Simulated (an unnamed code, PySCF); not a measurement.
CHN, charge -1, doublet, geometry from GFN2-xTB (a state made from the parent by changing its charge; the spin is typed, not shown lowest) (a gas-phase anion, which may not be bound at this level), with bond 2-1 at 1.8 times its length. Base run: CASSCF(3,5)/STO-3G (PySCF).

The PySCF input:
```python
from pyscf import gto, scf, mcscf
import numpy

mol = gto.M(
    atom='''
C    -0.46891078    0.31035098   -0.08089819
N     1.49021005   -0.65255884    0.19587642
H    -1.52296309   -0.28991338   -0.02466928
''',
    basis='sto-3g',
    charge=-1,
    spin=1,
    verbose=4,
)

mf = scf.ROHF(mol)
mf.kernel()
mc = mcscf.CASSCF(mf, 5, 3)
mc.fix_spin_(ss=0.75)
mc.kernel()
occ = numpy.linalg.eigvalsh(mc.fcisolver.make_rdm1(mc.ci, mc.ncas, mc.nelecas))[::-1]
ss = mc.fcisolver.spin_square(mc.ci, mc.ncas, mc.nelecas)[0]
print('natural occupations', occ.round(4), ' <S^2>', round(ss, 4))
```

Programs used: unnamed code, PySCF; a row that names a program was run with it.

The base run was repeated with changes; each row names its change, and settings that it needs were set with it.

| change | ΔE vs base (mEh) | natural occupations | <S^2> of the state |
|---|---|---|---|
| base | 0.000 | 1.19 1.00 0.81 0.00 0.00 | 0.75 |
| code = unnamed; correction = SC-NEVPT2, all electrons | -37.639 | - | - |
| active space = 5 electrons, 5 orbitals | -113.1 | 1.67 1.24 1.00 0.76 0.33 | 0.75 |
| solver = newton | 0.000 | 1.19 1.00 0.81 0.00 0.00 | 0.75 |
| active space = 9 electrons, 7 orbitals | -117.2 | 2.00 1.99 1.68 1.27 1.00 0.74 0.32 | 0.75 |
| correction = SC-NEVPT2 | -34.673 | 1.19 1.00 0.81 0.00 0.00 | 0.75 |
| orbitals = fixed (CASCI) | (withheld) | 1.25 1.00 0.74 0.01 0.00 | 0.75 |
| code = unnamed | -2.127 | - | - |
| fix_spin_ = off | (withheld) | (withheld) | (withheld) |
| orbitals = fixed (CASCI); correction = SC-NEVPT2 | (withheld) | 1.25 1.00 0.74 0.01 0.00 | 0.75 |
| active space = 5 electrons, 4 orbitals | 0.551 | 2.00 1.17 1.00 0.83 | 0.75 |

Question: Complete the blanks.

Answer: 
- orbitals = fixed (CASCI), ΔE vs base (mEh): 15.591
- fix_spin_ = off, ΔE vs base (mEh): -4.252
- fix_spin_ = off, natural occupations: 1.00 1.00 1.00 0.00 0.00
- fix_spin_ = off, <S^2> of the state: 3.75
- orbitals = fixed (CASCI); correction = SC-NEVPT2, ΔE vs base (mEh): -29.778

Active orbitals are taken around the Fermi level unless the row says otherwise; CASSCF can end in different local minima, and two programs can end on different orbitals. State-averaged rows give the lowest state.

Open shells are given as the SCF converged; they aren't shown to be the lowest states, and a large step between rows can be another state.

A gas-phase anion may not be bound at this level; its values then depend on the basis.
